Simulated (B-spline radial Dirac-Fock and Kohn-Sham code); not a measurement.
**Ds: input and output of one calculation**

ΔSCF core binding energies without Breit or QED terms, calculated with a radial B-spline solver. Keys: rel is the Hamiltonian (dirac, or spin-free x2c and nr, where L3 and M5 stand for the whole 2p and 3d shells), method is hf or an exchange,correlation pair (spin-unpolarised, also for the hole states), nuc the nuclear model, radius_factor scales its radius, rmax is the box in bohr, h the logarithmic mesh step, order the B-spline order, points the quadrature points per cell, c_factor scales the speed of light, and damp, ndamp, maxit and tol steer the iteration. The run stops when the commutator error falls below 10·tol·max(1, Z/10), or the numerical noise floor, and the energy has settled to about 1e-8 Ha; the virial ratio is −V/T.

Input (task.json):

```json
{"items": [{"Z": 110, "q": 0, "cfg": [[1, 0, 2], [2, 0, 2], [2, 1, 6], [3, 0, 2], [3, 1, 6], [3, 2, 10], [4, 0, 2], [4, 1, 6], [4, 2, 10], [4, 3, 14], [5, 0, 2], [5, 1, 6], [5, 2, 10], [5, 3, 14], [6, 0, 2], [6, 1, 6], [6, 2, 9], [7, 0, 1]], "A": 282, "rrms": 6.0522, "do": "settings", "holes": ["K", "L3", "M5"],
  "settings": [{"rel": "dirac", "method": "hf", "nuc": "fermi", "radius_factor": 1.0, "rmax": 45.0, "h": 0.3, "order": 8, "points": 10, "c_factor": 1.0, "maxit": 60, "damp": 0.5, "ndamp": 3, "tol": 1e-08}]}]}
```

Command: `python xray2_run.py task.json out`

Ground-state iterations:

```
iter   energy (Ha)        error
   1   -45028.88700091  8.14e+00
   2   -45034.64718670  5.24e-01
   3   -45036.25597839  1.61e-01
   4   -45036.29205231  7.02e-02
   5   -45036.29602232  1.28e-02
   6   -45036.29636212  2.05e-03
   7   -45036.29638130  3.58e-04
   8   -45036.29638253  8.93e-05
   9   -45036.29638273  3.43e-05
  10   -45036.29638275  9.54e-07
```

The ground state converged in 10 iterations, with total energy -45036.29638 Ha, virial ratio 1.71575 and highest orbital energy -9.01 eV. ΔSCF binding energies: K (1s) 183100.9 eV, L3 (2p3/2) 26197.7 eV, M5 (3d5/2) 5891.4 eV.
